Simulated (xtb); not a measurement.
All values below come from GFN2-xTB (xtb).

```
xtb start.xyz --ohess tight --gfn 2 --chrg 0 --uhf 0 --iterations 400

# start.xyz
9

C      2.112030     0.153454    -0.839321
C      1.078967     0.336316    -0.253818
C     -0.163628     0.560001     0.452974
C     -1.240639    -0.461984     0.240786
O     -0.286795     1.541606     1.173875
H      3.032756     0.001569    -1.353631
H     -2.125059    -0.186816     0.822503
H     -0.893219    -1.443761     0.573656
H     -1.514413    -0.500385    -0.817024
```

Output:

```
[...]
        14                         -0.2814153              -7.6577 (LUMO)
        15                         -0.1845508              -5.0219
        16                         -0.1350139              -3.6739
        17                          0.0348916               0.9494
        18                          0.1480882               4.0297
       ...                                ...                  ...
        24                          1.3899874              37.8235
      -------------------------------------------------------------
                  HL-Gap            0.1275468 Eh            3.4707 eV
             Fermi-level           -0.3451887 Eh           -9.3931 eV


         :::::::::::::::::::::::::::::::::::::::::::::::::::::
         ::                     SUMMARY                     ::
         :::::::::::::::::::::::::::::::::::::::::::::::::::::
         :: total energy             -14.574530081201 Eh    ::
         :: gradient norm              0.000145903323 Eh/a0 ::
         :: HOMO-LUMO gap              3.470725303976 eV    ::
         ::.................................................::
         :: SCC energy               -14.836707946724 Eh    ::
         :: -> isotropic ES            0.026164789353 Eh    ::
         :: -> anisotropic ES          0.000215977752 Eh    ::
         :: -> anisotropic XC          0.011772912949 Eh    ::
         :: -> dispersion             -0.004213745145 Eh    ::
         :: repulsion energy           0.262177865523 Eh    ::
         :: add. restraining           0.000000000000 Eh    ::
         :: total charge               0.000000000000 e     ::
         :::::::::::::::::::::::::::::::::::::::::::::::::::::

           -------------------------------------------------
          |                Numerical Hessian                |
           -------------------------------------------------
step length          :   0.00500
SCC accuracy         :   0.30000
Hessian scale factor :   1.00000
frozen atoms in %    :   0.00000    0
RMS gradient         :   0.00015
estimated CPU  time      0.00 min
estimated wall time      0.00 min

writing file <hessian>.

 projected vibrational frequencies (cm⁻¹)
eigval :       -0.00    -0.00    -0.00    -0.00     0.00     0.00
eigval :      100.34   145.98   215.20   410.08   551.29   554.86
eigval :      682.92   687.17   792.88   983.35   987.87  1169.54
eigval :     1364.21  1446.65  1448.54  1748.70  2236.18  3022.45
eigval :     3030.19  3056.84  3373.23
           -------------------------------------------------
          |                Property Printout                |
           -------------------------------------------------

    * Orbital Energies and Occupations

         #    Occupation            Energy/Eh            Energy/eV
      -------------------------------------------------------------
         1        2.0000           -0.7168596             -19.5067
         2        2.0000           -0.6492699             -17.6675
         3        2.0000           -0.6353430             -17.2886
         4        2.0000           -0.6032482             -16.4152
         5        2.0000           -0.5604723             -15.2512
         6        2.0000           -0.5491079             -14.9420
         7        2.0000           -0.5304429             -14.4341
         8        2.0000           -0.5204808             -14.1630
         9        2.0000           -0.4862479             -13.2315
        10        2.0000           -0.4811235             -13.0920
        11        2.0000           -0.4500962             -12.2477
        12        2.0000           -0.4436272             -12.0717
        13        2.0000           -0.4089621             -11.1284 (HOMO)
        14                         -0.2814153              -7.6577 (LUMO)
        15                         -0.1845508              -5.0219
        16                         -0.1350139              -3.6739
        17                          0.0348916               0.9494
        18                          0.1480883               4.0297
        19                          0.1618128               4.4032
        20                          0.2032112               5.5297
        21                          0.2051890               5.5835
        22                          0.3336713               9.0797
        23                          0.6333063              17.2331
        24                          1.3899874              37.8235
      -------------------------------------------------------------
                  HL-Gap            0.1275468 Eh            3.4707 eV
             Fermi-level           -0.3451887 Eh           -9.3931 eV

     #   Z          covCN         q      C6AA      α(0)
     1   6 C        1.909    -0.063    32.825     9.253
     2   6 C        1.970    -0.032    31.927     9.125
     3   6 C        2.812     0.269    22.468     7.766
     4   6 C        3.759    -0.135    23.141     6.858
     5   8 O        0.858    -0.343    20.571     6.081
     6   1 H        0.928     0.098     1.801     2.099
     7   1 H        0.925     0.070     2.089     2.260
     8   1 H        0.925     0.068     2.104     2.268
     9   1 H        0.925     0.068     2.104     2.268

 Mol. C6AA /au·bohr⁶  :        965.695551
 Mol. C8AA /au·bohr⁸  :      23209.906924
 Mol. α(0) /au        :         47.978635

Wiberg/Mayer (AO) data.
largest (>0.10) Wiberg bond orders for each atom

 ---------------------------------------------------------------------------
     #   Z sym  total        # sym  WBO       # sym  WBO       # sym  WBO
 ---------------------------------------------------------------------------
     1   6 C    3.965 --     2 C    2.850     6 H    0.966
     2   6 C    3.975 --     1 C    2.850     3 C    1.045
     3   6 C    3.932 --     5 O    1.835     2 C    1.045     4 C    0.992
     4   6 C    3.994 --     3 C    0.992     7 H    0.982     9 H    0.960
                             8 H    0.960
     5   8 O    2.089 --     3 C    1.835
     6   1 H    0.990 --     1 C    0.966
     7   1 H    0.995 --     4 C    0.982
     8   1 H    0.995 --     4 C    0.960
     9   1 H    0.995 --     4 C    0.960
 ---------------------------------------------------------------------------

Topologies differ in total number of bonds
Writing topology from bond orders to xtbtopo.mol

molecular dipole:
                 x           y           z       tot (Debye)
 q only:        0.089      -0.912      -0.658
   full:        0.149      -1.076      -0.797       3.424
molecular quadrupole (traceless):
                xx          xy          yy          xz          yz          zz
 q only:        4.416       0.988      -3.333      -1.082      -3.038      -1.083
  q+dip:        7.288       0.296      -5.705      -3.359      -3.540      -1.582
   full:        5.710       0.646      -4.716      -1.549      -4.344      -0.994

           -------------------------------------------------
          |                Geometry Summary                 |
           -------------------------------------------------

      molecular mass/u    :       68.0741115
   center of mass at/Å    :        0.2147029       0.4432797       0.2047992
  moments of inertia/u·Å² :        0.4960728E+02   0.1223327E+03   0.1688170E+03
rotational constants/cm⁻¹ :        0.3398217E+00   0.1378016E+00   0.9985741E-01

 * 5 selected distances

     #   Z          #   Z                                           value/Å
     1   6 C        2   6 C                                       1.2007756
     3   6 C        5   8 O                                       1.2053646 (max)
     4   6 C        7   1 H                                       1.0869026 (min)
     4   6 C        8   1 H                                       1.0886747
     4   6 C        9   1 H                                       1.0886746
Molecule has the following symmetry elements: (sigma)
It seems to be the Cs point group

 * 3 distinct bonds (by element types)

   Z      Z             #   av. dist./Å        max./Å        min./Å
   1 H    6 C           3     1.0880840     1.0886747     1.0869026
   6 C    6 C           1     1.2007756     1.2007756     1.2007756
   6 C    8 O           1     1.2053646     1.2053646     1.2053646

           -------------------------------------------------
          |               Frequency Printout                |
           -------------------------------------------------
 projected vibrational frequencies (cm⁻¹)
eigval :       -0.00    -0.00    -0.00    -0.00     0.00     0.00
eigval :      100.34   145.98   215.20   410.08   551.29   554.86
eigval :      682.92   687.17   792.88   983.35   987.87  1169.54
eigval :     1364.21  1446.65  1448.54  1748.70  2236.18  3022.45
eigval :     3030.19  3056.84  3373.23
 reduced masses (amu)
   1: 11.38   2: 14.17   3: 11.49   4: 11.77   5: 10.71   6: 11.40   7:  1.50   8: 10.82
   9: 11.10  10: 10.50  11: 11.18  12:  9.12  13:  4.24  14:  3.11  15: 10.75  16:  6.66
  17:  5.72  18:  9.96  19:  3.23  20:  1.68  21:  1.61  22: 13.41  23: 11.03  24:  1.94
  25:  1.40  26:  1.82  27:  2.53
 IR intensities (km·mol⁻¹)
   1:  0.34   2:  3.79   3:  0.37   4:  2.03   5:  0.25   6:  4.81   7:  0.43   8:  2.02
   9:  0.03  10:  5.47  11:  7.08  12:  0.45  13: 22.26  14: 17.36  15:  3.05  16: 19.47
  17: 28.25  18:154.60  19: 28.84  20: 14.98  21: 10.51  22:332.33  23: 49.13  24:  8.39
  25:  3.28  26: 12.40  27:  2.71
 Raman intensities (Ä⁴*amu⁻¹)
   1:  0.00   2:  0.00   3:  0.00   4:  0.00   5:  0.00   6:  0.00   7:  0.00   8:  0.00
   9:  0.00  10:  0.00  11:  0.00  12:  0.00  13:  0.00  14:  0.00  15:  0.00  16:  0.00
  17:  0.00  18:  0.00  19:  0.00  20:  0.00  21:  0.00  22:  0.00  23:  0.00  24:  0.00
  25:  0.00  26:  0.00  27:  0.00
 output can be read by thermo (or use thermo option).
 writing <g98.out> molden fake output.
 recommended (thermochemical) frequency scaling factor: 1.0
           -------------------------------------------------
          |             Thermodynamic Functions             |
           -------------------------------------------------

cs  symmetry found (for desy threshold:  0.10E+00) used in thermo

          ...................................................
          :                      SETUP                      :
          :.................................................:
          :  # frequencies                          21      :
          :  # imaginary freq.                       0      :
          :  linear?                             false      :
          :  only rotor calc.                    false      :
          :  symmetry                               cs      :
          :  rotational number                       1      :
          :  scaling factor                  1.0000000      :
          :  rotor cutoff                   50.0000000 cm⁻¹ :
          :  imag. cutoff                  -20.0000000 cm⁻¹ :
          :.................................................:

    mode    ω/cm⁻¹     T·S(HO)/kcal·mol⁻¹    T·S(FR)/kcal·mol⁻¹   T·S(vib)
   ------------------------------------------------------------------------
       1    100.34    -1.02792 ( 94.19%)    -0.84976 (  5.81%)    -1.01757
       2    145.98    -0.81215 ( 98.64%)    -0.73884 (  1.36%)    -0.81116
       3    215.20    -0.59603 ( 99.71%)    -0.62396 (  0.29%)    -0.59611
   ------------------------------------------------------------------------

   temp. (K)  partition function   enthalpy   heat capacity  entropy
                                   cal/mol     cal/K/mol   cal/K/mol   J/K/mol
 298.15  VIB   12.1                 1904.181     13.044     11.297
         ROT  0.773E+05              888.752      2.981     25.349
         INT  0.933E+06             2792.933     16.025     36.646
         TR   0.543E+27             1481.254      4.968     38.554
         TOT                        4274.1872    20.9932    75.2005   314.6387

       T/K    H(0)-H(T)+PV         H(T)/Eh          T*S/Eh         G(T)/Eh
   ------------------------------------------------------------------------
    298.15    0.681135E-02    0.706193E-01    0.357302E-01    0.348891E-01
   ------------------------------------------------------------------------

         :::::::::::::::::::::::::::::::::::::::::::::::::::::
         ::                  THERMODYNAMIC                  ::
         :::::::::::::::::::::::::::::::::::::::::::::::::::::
         :: total free energy         -14.539640966062 Eh   ::
         ::.................................................::
         :: total energy              -14.574530081201 Eh   ::
         :: zero point energy           0.063807930095 Eh   ::
         :: G(RRHO) w/o ZPVE           -0.028918814956 Eh   ::
         :: G(RRHO) contrib.            0.034889115139 Eh   ::
         :::::::::::::::::::::::::::::::::::::::::::::::::::::

optimized geometry written to: xtbopt.xyz

           -------------------------------------------------
          | TOTAL ENERGY              -14.574530081201 Eh   |
          | TOTAL ENTHALPY            -14.503910800289 Eh   |
          | TOTAL FREE ENERGY         -14.539640966062 Eh   |
          | GRADIENT NORM               0.000145898388 Eh/α |
          | HOMO-LUMO GAP               3.470725063593 eV   |
           -------------------------------------------------

------------------------------------------------------------------------
```

Cost: roughly 0.4 core-seconds.
